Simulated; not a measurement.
C2H10BNSi can be A, `BCN[SiH2]C`, or B, `CN(C)B[SiH3]`.

Calculated with an electronic-structure code (gas phase, PBE0-D4/def2-TZVP geometries, no zero-point term in ΔE). CCSD(T)/CBS adds triple-zeta CCSD(T) − MP2 to the extrapolated MP2 energy (def2 sets, frozen cores). DFT in def2-TZVPP. B3LYP here is the variant with VWN-RPA as its local correlation; programs differ in this. One conformer a species, not always the lowest.

(1) Which is lower in electronic energy at CCSD(T)/CBS, and by how much? (Best estimate.)

(2) Give E(B) − E(A) in kcal/mol with CCSD/def2-TZVPP, B3LYP-D4, MP2/def2-TZVPP, HF/def2-TZVPP, PBE0-D4, PBE-D4, r2SCAN-D4. (Best estimate.)

Largest T1 diagnostic: 0.013.

Answers

(1) Computed: B, by 6.6 kcal/mol.

(2) The calculation gave: CCSD/def2-TZVPP -6.8, B3LYP-D4 -7.1, MP2/def2-TZVPP -6.0, HF/def2-TZVPP -1.3, PBE0-D4 -8.4, PBE-D4 -10.5, r2SCAN-D4 -6.9. None reverses the order clearly.

In def2-TZVPP, CCSD(T) changes the Hartree–Fock value by −6.8 kcal/mol (the triples alone add −1.4 kcal/mol) and MP2 changes it by −4.7 kcal/mol. From PBE to PBE0 (25 % exact exchange), in def2-TZVPP and without D4, E(B) − E(A) moves by +2.1 kcal/mol.

Wall times of runs on species here (15 atoms): PBE-D4/def2-TZVPP single point (2 runs), 2.3 to 3.8 s each; CCSD(T)/def2-TZVPP single point (2 runs), 5.9 to 18 min each. They ran on 4 threads of Arm Neoverse V1 or Intel Xeon Platinum 8581C. The hosts were shared with other jobs. The program was a development build.
